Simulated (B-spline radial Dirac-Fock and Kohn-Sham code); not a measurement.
These are calculated numbers from a radial B-spline solver; the model is ΔSCF Dirac-Fock with Breit, self-energy and vacuum polarisation, finite nucleus, configuration average. Free neutral atoms.

**Question.** Order these X-ray lines by photon energy, lowest first.
A. No Mζ1
B. Pr Lβ15
C. Ce Lβ2
D. Ru Lη
E. Mn Kα1
F. Xe Lγ4

**Answer.** D (2379.9 eV), A (3271.4 eV), F (5447.7 eV), C (5614.8 eV), B (5845.4 eV), E (5896.7 eV).
